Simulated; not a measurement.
Q: These are the eigenvalues of the occupied orbitals of an atom or ion with whole-number occupations (hartree). All-electron calculation, Dirac Kohn-Sham, BLYP, spin-unpolarised, spherical densities, finite nucleus; Fermi nuclear charge, rms radius of each element as measured or else 0.836 A^(1/3) + 0.57 fm. Program: a radial shooting solver on a logarithmic mesh with Libxc functionals.

1s1/2: -4263.297
2s1/2: -1075.412
5d3/2: -148.1587

Which element is it, and in what charge state? The configuration may be excited. Open shells, if any, fill j = l - 1/2 first.

A: Z = 88, radium, charge +84: Ra84+ in [He] 2s1 5d1. The list shows which subshells hold electrons but not how many an open one holds; the 1s level, -4263.3 hartree, gives Z - s = 92.3 by -(Z - s)^2/2, which with screening and relativity narrows Z to a few neighbours, and the depths of the outer levels then fix element, charge and occupations together.

Timing: the calculation behind this needed 0.04 s on one thread (processor not recorded).
